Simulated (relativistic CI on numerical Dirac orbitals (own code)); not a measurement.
# Slater and spin-orbit integrals, Cf LXXIII

Computed by Dirac-Coulomb-Breit CI, orbitals from a KLI potential per configuration, QED by a radiative potential, unscaled Slater integrals (own radial code, finite nucleus).

Slater integrals F^k, G^k are unscaled and averaged over j, outside the closed core [Ne]; ζ comes from projecting the Hamiltonian with its Breit term on Σ l·s of the shell.

- 3s2.3p6.3d8: F^2(3d,3d) = 835320, F^4(3d,3d) = 539180, ζ(3d) = 833440 cm⁻¹; <r>(3d) = 0.122, <r^2>(3d) = 0.01726 (bohr units).
- 3s2.3p5.3d9: ζ(3p) = 7.0546e+06, F^2(3p,3d) = 730630, G^1(3p,3d) = 782370, G^3(3p,3d) = 519050, ζ(3d) = 829140 cm⁻¹; <r>(3p) = 0.1332, <r^2>(3p) = 0.02074, <r>(3d) = 0.1221, <r^2>(3d) = 0.01729 (bohr units).
- 3s2.3p4.3d10: F^2(3p,3p) = 717990, ζ(3p) = 7.054e+06 cm⁻¹; <r>(3p) = 0.1333, <r^2>(3p) = 0.02076 (bohr units).

**Question.** Give the Racah parameters of the d shell in 3s2.3p6.3d8.

**Answer.** B = F²/49 − 5F⁴/441 = 10934 cm⁻¹ and C = 35F⁴/441 = 42792 cm⁻¹.

Averages of the first 10 configurations, taken without configuration mixing, which lowers the lowest level and can move excited configurations by several eV; other configurations of the list can lie among them:

| Configuration | Parity | States | Average energy above the lowest level (eV) |
| --- | --- | --- | --- |
| 3s2.3p6.3d8 | even | 45 | 216.2 |
| 3s2.3p5.3d9 | odd | 60 | 1352.9 |
| 3s2.3p4.3d10 | even | 15 | 2501.4 |
| 3s.3p6.3d9 | even | 20 | 2608.7 |
| 3p6.3d10 | even | 1 | 5017.0 |
| 3s.3p5.3d10 | odd | 12 | 3742.7 |
| 3s2.3p6.3d7.4s | even | 240 | 3550.2 |
| 3s2.3p6.3d7.4p | odd | 720 | 4028.4 |
| 3s2.3p4.3d9.4s | even | 300 | 5810.3 |
| 3s2.3p6.3d7.4d | even | 1200 | 4464.0 |

Run time: the run behind this took 1.1 s of wall time on one thread (processor not recorded).
